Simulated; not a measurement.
Consider the hydrogenolysis of a B–S bond: `CB[S][GeH3]` + H₂ → `BC` + `[SH][GeH3]`.

Calculated with an electronic-structure code (gas phase, PBE0-D4/def2-TZVP geometries, no zero-point term in ΔE). CCSD(T)/CBS adds triple-zeta CCSD(T) − MP2 to the extrapolated MP2 energy (def2 sets, frozen cores). This one scheme is used for every species. DFT in def2-TZVPP. For Ge outer-core shells are correlated without core-valence functions, which leaves a few kJ/mol of doubt a bond. Scalar relativity is left out up to krypton. One conformer a species, not always the lowest.

```tsv
level	ΔE (kJ/mol)
r2SCAN-D4	87.0
ωB97M-V	77.0
MP2/def2-QZVPP	88.9
SCS-MP2/def2-QZVPP	78.3
```

Problem. What does CCSD(T)/CBS give? (Best estimate.)

Solution. The calculation gave: +81.1 kJ/mol. The listed levels differ from it by 5.9, -4.1, 7.8, -2.8 kJ/mol.

Largest T1 diagnostic among the species: 0.013.

In def2-TZVPP, CCSD(T) changes the Hartree–Fock value by +35.0 kJ/mol (the triples alone add +8.1 kJ/mol) and MP2 changes it by +43.8 kJ/mol. The D4 term adds +11.6 kJ/mol with B3LYP and +6.4 kJ/mol with PBE0; it sums over pairs of atoms, weighted by their polarisabilities, and B3LYP, whose exchange is more repulsive, gets the larger term.

B3LYP here is the variant with VWN-RPA as its local correlation; programs differ in this.

CCSD(T)/CBS has its own doubt, a few kJ/mol and more with outer-core shells, so smaller differences from it don't rank the levels.

Wall times of runs on species here (2 to 11 atoms): PBE0-D4/def2-TZVPP single point (4 runs), 0.05 to 2.2 s each on 2 to 4 threads; PBE0-D4/def2-TZVP vibrational analysis (3 runs), 0.15 to 38 s each on 2 threads. The processor was Intel Xeon Platinum 8488C (where recorded). Some hosts were shared, so the times are rough. The program was a development build.
